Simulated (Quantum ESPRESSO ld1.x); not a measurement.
Values are calculated unless marked as measured or tabulated.
Species: Po20+. Configuration: [Kr] 4d10 4f14 5s2 5p2. Code: ld1.x of Quantum ESPRESSO 7.5. Model: Dirac Kohn-Sham, BLYP, spin-unpolarised, spherical densities, point nucleus; open shells are shared between the two j in proportion to 2j + 1.

Spin-orbit splittings of the eigenvalues, e(l+1/2) - e(l-1/2), with zeta = 2 splitting/(2l+1) and mean radii in bohr:

shell	occ.	splitting (eV)	zeta (eV)	<r> j=l-1/2	<r> j=l+1/2
2p	6	2459	1639	0.05289	0.06206
3p	6	553.4	368.9	0.1585	0.1752
3d	10	117.0	46.80	0.1519	0.1569
4p	6	138.8	92.55	0.3685	0.4024
4d	10	26.19	10.48	0.4032	0.4136
4f	14	6.335	1.810	0.4117	0.4168
5p	2	36.84	24.56	0.7741	0.8290

Time and hardware: the calculation behind this needed 1.2 s (wall time) on one thread (processor not recorded).
